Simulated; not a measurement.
Trial structure: [HOSi]+ (intended: bonds O1–Si2, Si2–H3), bond O1-Si2 stretched by 0.5 A.

```xyz
3

O      1.8027    -0.0558     0.0334
Si    -0.1774     0.0060    -0.0033
H     -1.6254     0.0498    -0.0301
```
Charge +1, spin multiplicity 1.

### Question
Describe the outcome of relaxing it with frozen-core CCSD(T)/def2-TZVP, restricted as run.

### Answer
After 7 energy evaluations the energy has fallen by 68.8 kcal/mol and the intended bonds are there. The end point (C∞v): minimum.

Final geometry:
```xyz
3

O      1.4936    -0.0461     0.0277
Si    -0.0065     0.0004    -0.0001
H     -1.4872     0.0456    -0.0275
```

Another start of this set ends 63.8 kcal/mol lower at this level (bonds 1 H–O, 1 O–Si; C∞v). The T1 diagnostic is 0.032, a warning sign for a single-reference method. Bonds are judged by distance (1.2 times the sum of covalent radii, 1.32 for bridging hydrogen, 1.5 where pieces are held stiffly; atoms across a flat four-ring of two O, N, S or halogen bridges, and doubly bridged s-block atoms, are not joined).
